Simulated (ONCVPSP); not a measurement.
# How hard is this mercury ONCV potential?

- Element: Hg (Z = 80)
- Generator: ONCVPSP 4.0.1
- Type: optimised norm-conserving Vanderbilt (ONCV)
- Functional: PBE
- Relativity: fully relativistic
- Frozen core: [Kr] 4d10 4f14
- Valence charge: 20
- Reference configuration: 5s2 5p6 5d10 6s2
- Partial waves: 5s+6s: rc 1.40 bohr, ncon 4, nbas 7, qcut 8.6 1/bohr, 2 projectors; 5p: rc 1.40 bohr, ncon 4, nbas 8, qcut 11.5 1/bohr, 2 projectors, debl 3.5 Ha; 5d: rc 1.65 bohr, ncon 4, nbas 9, qcut 10.2 1/bohr, 2 projectors, debl 3.5 Ha
- Local potential: polynomial inside 1.15 bohr (lpopt 5, dvloc0 3 Ha)
- Core correction: Teter function, fcfact 1.75, rcfact 1

Open shells are filled in proportion to 2j + 1.

Problem. For each optimised wave give the share of its norm inside rc, the residual kinetic energy above qcut (Ha) and the cutoffs (Ha) for errors of 10, 1, 0.1 and 0.01 mHa per electron.

Solution.

```json
{"wave": "5s", "norm inside rc": "0.943", "residual KE": "1.7e-05", "10 mHa": "23.7", "1 mHa": "29.1", "0.1 mHa": "33.6", "0.01 mHa": "44.8"}
{"wave": "6s", "norm inside rc": "0.057", "residual KE": "2.0e-05", "10 mHa": "20.3", "1 mHa": "27.9", "0.1 mHa": "33.3", "0.01 mHa": "44.6"}
{"wave": "5p j=3/2", "norm inside rc": "0.833", "residual KE": "5.5e-08", "10 mHa": "31.7", "1 mHa": "41.1", "0.1 mHa": "48.4", "0.01 mHa": "54.5"}
{"wave": "p projector 2 j=3/2", "norm inside rc": "0.043", "residual KE": "3.0e-08", "10 mHa": "24.1", "1 mHa": "37.0", "0.1 mHa": "46.0", "0.01 mHa": "53.3"}
{"wave": "5p j=1/2", "norm inside rc": "0.899", "residual KE": "6.3e-08", "10 mHa": "30.3", "1 mHa": "40.9", "0.1 mHa": "48.5", "0.01 mHa": "54.7"}
{"wave": "p projector 2 j=1/2", "norm inside rc": "0.047", "residual KE": "7.1e-08", "10 mHa": "14.8", "1 mHa": "37.2", "0.1 mHa": "46.9", "0.01 mHa": "54.6"}
{"wave": "5d j=5/2", "norm inside rc": "0.653", "residual KE": "3.8e-09", "10 mHa": "17.1", "1 mHa": "22.1", "0.1 mHa": "26.2", "0.01 mHa": "29.5"}
{"wave": "d projector 2 j=5/2", "norm inside rc": "0.104", "residual KE": "5.3e-08", "10 mHa": "17.8", "1 mHa": "22.5", "0.1 mHa": "26.2", "0.01 mHa": "36.6"}
{"wave": "5d j=3/2", "norm inside rc": "0.694", "residual KE": "3.4e-09", "10 mHa": "18.4", "1 mHa": "24.0", "0.1 mHa": "28.6", "0.01 mHa": "32.9"}
{"wave": "d projector 2 j=3/2", "norm inside rc": "0.108", "residual KE": "4.6e-08", "10 mHa": "18.8", "1 mHa": "23.9", "0.1 mHa": "27.9", "0.01 mHa": "31.2"}
```

The occupied waves need 41 Ha and 48 Ha for 1 and 0.1 mHa.

Cost: the ONCVPSP run behind this took 7.4 s of wall time on one thread (processor not recorded).
